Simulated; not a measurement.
Bk, configuration [Rn] 5f9 7s2 (the NIST ground configuration).

All-electron calculation, scalar-relativistic Kohn-Sham, BP86, spin-unpolarised, spherical densities, point nucleus. Program: a radial shooting solver on a logarithmic mesh with Libxc functionals.

Energy parts (Ry):
total: -64160.9830
kinetic: 77502.8662
electron-nucleus: -164307.0017
Hartree: 23689.5717
exchange-correlation: -1046.4192

Orbitals (lengths in bohr, moments of r in powers of bohr; r(max) is where P^2 peaks; r(90%) holds 90 % of the orbital's charge):
orbital  occ.  eigenvalue (Ry)   <1/r>    r(max)       <r^4>  r(90%)
1s          2        -9730.141   136.2  0.007334   1.460e-07  0.0234
2s          2        -1856.992   32.08   0.04435  0.00001947  0.0826
2p          6        -1509.758   25.86   0.03857  0.00001886  0.0819
3s          2        -476.6884   11.75    0.1260   0.0006854   0.200
3p          6        -381.6004   10.02    0.1303   0.0008567   0.212
3d         10        -306.3425   9.236    0.1068   0.0006666   0.200
4s          2        -125.1250   5.141    0.2799     0.01348   0.419
4p          6        -94.16980   4.448    0.3021     0.01932   0.460
4d         10        -65.53233   4.016    0.3047     0.02388   0.487
4f         14        -36.02867   3.677    0.2619     0.02527   0.495
5s          2        -28.36484   2.359    0.5736      0.2268   0.846
5p          6        -18.55909   2.014    0.6407      0.3822   0.965
5d         10         -8.93004   1.685    0.7173      0.7540    1.15
6s          2         -4.01182  0.9977     1.210       5.629    1.89
6p          6         -1.75296  0.7658     1.471       16.01    2.46
7s          2         -0.30165  0.3148     3.322       503.1    5.86
5f          9         -0.27094   1.092    0.8969       11.12    2.05

The highest occupied level is 5f at -3.686 eV. For comparison, the ionisation energy in NIST's Atomic Spectra Database is 6.198 eV (measured). In exact Kohn-Sham theory the highest level is minus the ionisation energy, but local and semilocal functionals leave it too shallow, through self-interaction and a potential that decays too fast; potentials with the right tail come closer. The density falls to 0.001 e/bohr^3 at r = 5.11 bohr.

Beside tabulated values, note that spin-unpolarised runs miss the spin-polarisation part of the exchange energy of open shells, and scalar-relativistic runs lack spin-orbit coupling.

Time and hardware: the calculation behind this took 0.2 s (wall time) on one thread (processor not recorded).
